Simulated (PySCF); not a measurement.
# Lu(NC)3 at several levels of theory

Computed with PySCF 2.14.0 (density fitting, no spin-orbit coupling) at the geometry relaxed with PBE0:

```xyz
7
Lu(NC)3 (singlet in the valence; each metal's 4f electrons, 14 of them, lie in its core potential, out of spins and levels)
Lu    0.0000    0.0000    0.0000
N     2.1431    0.0000    0.0000
C     3.3298    0.0000    0.0000
N    -1.0715    1.8560    0.0000
C    -1.6649    2.8837    0.0000
N    -1.0715   -1.8559    0.0000
C    -1.6649   -2.8837    0.0000
```

```
 level                                              basis    state  HOMO (eV)  gap (eV)  charge on Lu1 (e)  population of f-type functions on Lu1 (polarisation alone where 4f lies in the core)  dipole about the centre of mass (D)  largest force component (eV/Å)
  PBE0  Lu lcecp-1-SVP with ECP60, N def2-SVP, C def2-SVP  singlet      -8.86      5.37               1.31                                                                                  0.05                                 0.00                            0.01
  TPSS                                           the same  singlet      -7.44      3.38               1.24                                                                                  0.05                                 0.00                            1.06
r2SCAN                                           the same  singlet      -7.66      3.82               1.30                                                                                  0.05                                 0.00                            0.44
 M06-L                                           the same  singlet      -7.52      4.15               1.45                                                                                  0.05                                 0.00                            0.40
 TPSSh                                           the same  singlet      -8.07      4.32               1.30                                                                                  0.05                                 0.00                            0.56
```

In the lcecp rows the 4f levels are missing from HOMO and gap, and the state counts the valence alone.

Charges are Mulliken's, which hang on the basis. The relaxation used the grid (50, 194), these runs (75, 302) or, all-electron (x2c bases, spin-free X2C Hamiltonian), (99, 590).

Problem. What does PBE0 with Lu lcecp-1-TZVP with ECP60, N def2-TZVP, C def2-TZVP give here?

Solution. state singlet, HOMO (eV) -9.00, gap (eV) 5.50, charge on Lu1 (e) 1.80, population of f-type functions on Lu1 (polarisation alone where 4f lies in the core) 0.05, dipole about the centre of mass (D) 0.00, largest force component (eV/Å) 0.93. Time: 21 s on 2 threads of Arm Neoverse V2 (shared host), from free ions and atoms.

In the first row's basis the gap widens with exact exchange: 3.4 to 4.2 eV for TPSS, r2SCAN, M06-L (none); 4.3 to 5.4 eV for TPSSh, PBE0 (a fixed share).

An lcecp potential fixes the number of 4f electrons, so in runs with it no electron can move into or out of that shell.
